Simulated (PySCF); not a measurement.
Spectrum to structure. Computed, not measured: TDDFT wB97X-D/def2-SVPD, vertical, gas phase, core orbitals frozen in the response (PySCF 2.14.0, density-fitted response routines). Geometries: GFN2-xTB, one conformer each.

| state | E (eV) | λ (nm) | f |
| --- | --- | --- | --- |
| S1 | 6.04 | 205.4 | 0.0052 |
| S2 | 6.07 | 204.2 | 0.078 |
| S3 | 6.28 | 197.4 | 0.015 |
| S4 | 6.35 | 195.2 | 0.0047 |
| S5 | 6.64 | 186.8 | 0.063 |
| S6 | 6.82 | 181.9 | 0.039 |
| S7 | 6.98 | 177.6 | 0.043 |
| S8 | 7.18 | 172.6 | 0.031 |

Orbital energies (eV): HOMO-3 -10.44, HOMO-2 -10.18, HOMO-1 -10.07, HOMO -9.61, LUMO 0.77, LUMO+1 1.07, LUMO+2 1.54.

Problem. Which structure fits? All have the formula C2H10OSi4.
A. `O=CC[SiH]1[SiH2][SiH2][SiH2]1`
B. `C#C[SiH2][SiH2][SiH2]O[SiH3]`
C. `C#C[Si]([SiH3])([SiH3])O[SiH3]`
D. `C[Si@H]1[SiH2][Si@@H](C=O)[SiH2]1`
E. `C[Si@H]1[SiH2][Si@H](C=O)[SiH2]1`

Solution. B. Its S1, at 6.04 eV, is the highest among the candidates; the nearest of the others has S1 at 5.38 eV. S1 is HOMO→LUMO+1 (32%), HOMO→LUMO (14%). Löwdin shares by element: HOMO silicon 34% or more, carbon 30% (atoms not listed hold the other 37%); LUMO silicon 56% or more, carbon 6% or more (atoms not listed hold the other 38%). At the same level the other candidates give, for their lowest levels:
- `C[Si@H]1[SiH2][Si@@H](C=O)[SiH2]1`: 3.17 eV (f 0.000); 4.84 eV (f 0.001); 4.91 eV (f 0.003); 5.25 eV (f 0.147); 5.47 eV (f 0.002); T1 2.59 eV; HOMO -8.78, LUMO -0.05 eV
- `C#C[Si]([SiH3])([SiH3])O[SiH3]`: 5.38 eV (f 0.025); 6.06 eV (f 0.121); 6.13 eV (f 0.007); 6.30 eV (f 0.005); 6.49 eV (f 0.007); T1 4.90 eV; HOMO -9.31, LUMO 0.59 eV
- `O=CC[SiH]1[SiH2][SiH2][SiH2]1`: 4.28 eV (f 0.002); 4.81 eV (f 0.002); 5.41 eV (f 0.004); 5.46 eV (f 0.004); 5.81 eV (f 0.008); T1 3.80 eV; HOMO -9.15, LUMO 0.18 eV
- `C[Si@H]1[SiH2][Si@H](C=O)[SiH2]1`: 3.16 eV (f 0.000); 4.78 eV (f 0.002); 4.80 eV (f 0.006); 5.32 eV (f 0.166); 5.45 eV (f 0.001); T1 2.58 eV; HOMO -8.72, LUMO -0.01 eV

The values belong to the conformer `[CH:1]#[C:2][SiH2:3][SiH2:4][SiH2:5][O:6][SiH3:7]`: C2–Si3–Si4–Si5 -113°, Si3–Si4–Si5–O6 -59°, Si4–Si5–O6–Si7 14°.
Triplets come from the Tamm–Dancoff approximation.

Run times: 5 timed runs behind this (TDDFT wB97X-D/def2-SVPD; inputs of 17 atoms) needed 70 s to 2.2 min of wall time each (median 1.8 min), on one thread of Arm Neoverse N1 or Arm Neoverse V1. The hosts were shared, so the times are rough.
